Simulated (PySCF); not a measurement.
PySCF input (HF/def2-TZVPD):

```python
from pyscf import gto, scf, dft

mol = gto.M(
    atom='''
    C    -2.37805958    0.12344049   -0.29596244
    C    -1.01015187    0.24465946    0.38502061
    C     0.09658575   -0.26031063   -0.51771405
    S     1.72286772   -0.09110790    0.20799352
    H    -2.58521674   -0.92109662   -0.55362749
    H    -3.19693647    0.47468765    0.34711559
    H    -2.38524333    0.69140350   -1.23076968
    H    -0.83133231    1.30130677    0.62339138
    H    -1.10217967   -0.25536776    1.38132669
    H    -0.03804079   -1.32593439   -0.74086579
    H     2.32282013    0.84599116   -0.58253182
    ''',
    basis='def2-tzvpd',
    charge=-1,
    spin=0,
    verbose=4,
)

mf = scf.RHF(mol).density_fit(auxbasis='def2-universal-jkfit')
mf.conv_tol = 1e-9
mf.max_cycle = 100
mf.max_memory = 1500
mf.kernel()
if not mf.converged:
    mf = mf.newton()
    mf.kernel(mf.make_rdm1())
mf.analyze()
```

End of the output:

```
Extra cycle  E= -515.187688653467  delta_E= -1.06e-11  |g|= 2.05e-06  |ddm|= 4.66e-05
converged SCF energy = -515.187688653467
**** SCF Summaries ****
Total Energy =                        -515.187688653466807
Nuclear Repulsion Energy =             152.883353460263720
One-electron Energy =                -1019.573585723832480
Two-electron Energy =                  351.502543610101952
Two-electron Coulomb Energy =          394.760860864544838
DFT Exchange-Correlation Energy =      -43.258317254442886
HOMO-LUMO gap [eV] =                     6.114160927198205
**** MO energy ****
MO #1   energy= -91.7427782175601  occ= 2
MO #2   energy= -11.0521889177156  occ= 2
MO #3   energy= -11.0369418022695  occ= 2
MO #4   energy= -10.9812231159674  occ= 2
MO #5   energy= -8.74495405978068  occ= 2
MO #6   energy= -6.42682944474349  occ= 2
MO #7   energy= -6.42582090637073  occ= 2
MO #8   energy= -6.42579301995715  occ= 2
MO #9   energy= -0.866997786061308 occ= 2
MO #10  energy= -0.783011078243227 occ= 2
MO #11  energy= -0.67269013602662  occ= 2
MO #12  energy= -0.556705260016198 occ= 2
MO #13  energy= -0.433369412949443 occ= 2
MO #14  energy= -0.40839532833445  occ= 2
MO #15  energy= -0.356232388223969 occ= 2
MO #16  energy= -0.329746953931974 occ= 2
MO #17  energy= -0.303251025533199 occ= 2
MO #18  energy= -0.288278352750734 occ= 2
MO #19  energy= -0.246592070761274 occ= 2
MO #20  energy= -0.146626557376731 occ= 2
MO #21  energy= -0.0558182685046944 occ= 2
MO #22  energy= 0.168873003108754  occ= 0
MO #23  energy= 0.197966307605399  occ= 0
MO #24  energy= 0.199695357901931  occ= 0
MO #25  energy= 0.203638392779614  occ= 0
MO #26  energy= 0.23403434183397   occ= 0
MO #27  energy= 0.248889549099174  occ= 0
MO #28  energy= 0.282178728659155  occ= 0
MO #29  energy= 0.291276285309902  occ= 0
MO #30  energy= 0.299882396525882  occ= 0
MO #31  energy= 0.312885779198354  occ= 0
MO #32  energy= 0.329053463979656  occ= 0
MO #33  energy= 0.344175633546657  occ= 0
MO #34  energy= 0.356166844198081  occ= 0
MO #35  energy= 0.358790975108466  occ= 0
MO #36  energy= 0.37520676778847   occ= 0
MO #37  energy= 0.390182838195821  occ= 0
MO #38  energy= 0.404991280888171  occ= 0
MO #39  energy= 0.413563301722792  occ= 0
MO #40  energy= 0.418640513198216  occ= 0
MO #41  energy= 0.426476637220071  occ= 0
MO #42  energy= 0.432617230469339  occ= 0
MO #43  energy= 0.444896108485659  occ= 0
MO #44  energy= 0.459267964230076  occ= 0
MO #45  energy= 0.460679565550748  occ= 0
MO #46  energy= 0.469301098158271  occ= 0
MO #47  energy= 0.47412980692381   occ= 0
MO #48  energy= 0.491120685817327  occ= 0
MO #49  energy= 0.499257043260458  occ= 0
MO #50  energy= 0.506786282248221  occ= 0
MO #51  energy= 0.524982038738415  occ= 0
MO #52  energy= 0.529709378649982  occ= 0
MO #53  energy= 0.531048094429487  occ= 0
MO #54  energy= 0.538525159306177  occ= 0
MO #55  energy= 0.550614549593814  occ= 0
MO #56  energy= 0.557665099853831  occ= 0
MO #57  energy= 0.561428123109498  occ= 0
MO #58  energy= 0.571184185100296  occ= 0
MO #59  energy= 0.579732231561074  occ= 0
MO #60  energy= 0.584403125214555  occ= 0
MO #61  energy= 0.593265296193414  occ= 0
MO #62  energy= 0.601151588592577  occ= 0
MO #63  energy= 0.60227371330609   occ= 0
MO #64  energy= 0.612475914683571  occ= 0
MO #65  energy= 0.631563858429181  occ= 0
MO #66  energy= 0.638403255331832  occ= 0
MO #67  energy= 0.654589199559437  occ= 0
MO #68  energy= 0.660211346028808  occ= 0
MO #69  energy= 0.664414176201152  occ= 0
MO #70  energy= 0.67267530871705   occ= 0
MO #71  energy= 0.684828414681915  occ= 0
MO #72  energy= 0.69421169069016   occ= 0
MO #73  energy= 0.696034160988065  occ= 0
MO #74  energy= 0.711208774965021  occ= 0
MO #75  energy= 0.728962318057277  occ= 0
MO #76  energy= 0.741394436103523  occ= 0
MO #77  energy= 0.743819562607235  occ= 0
MO #78  energy= 0.750726413538579  occ= 0
MO #79  energy= 0.779945185376693  occ= 0
MO #80  energy= 0.794134577468833  occ= 0
MO #81  energy= 0.808262456346117  occ= 0
MO #82  energy= 0.86694180310458   occ= 0
MO #83  energy= 0.87039550515616   occ= 0
MO #84  energy= 0.883352819926037  occ= 0
MO #85  energy= 0.93166016857032   occ= 0
MO #86  energy= 0.942098488906314  occ= 0
MO #87  energy= 0.959965375872631  occ= 0
MO #88  energy= 0.977626823916325  occ= 0
MO #89  energy= 0.988653093065846  occ= 0
MO #90  energy= 0.991959022004567  occ= 0
MO #91  energy= 1.00537924994835   occ= 0
MO #92  energy= 1.01121295186438   occ= 0
MO #93  energy= 1.01643733371365   occ= 0
MO #94  energy= 1.02063107972691   occ= 0
MO #95  energy= 1.03927590736865   occ= 0
MO #96  energy= 1.04398677522091   occ= 0
MO #97  energy= 1.05513862689734   occ= 0
MO #98  energy= 1.06234973030394   occ= 0
MO #99  energy= 1.07132969181144   occ= 0
MO #100 energy= 1.09109944749936   occ= 0
MO #101 energy= 1.09899487385761   occ= 0
MO #102 energy= 1.13757626314591   occ= 0
MO #103 energy= 1.13992583519256   occ= 0
MO #104 energy= 1.18897290549097   occ= 0
MO #105 energy= 1.20993387453159   occ= 0
MO #106 energy= 1.24444476940223   occ= 0
MO #107 energy= 1.29969161280718   occ= 0
[...]
```
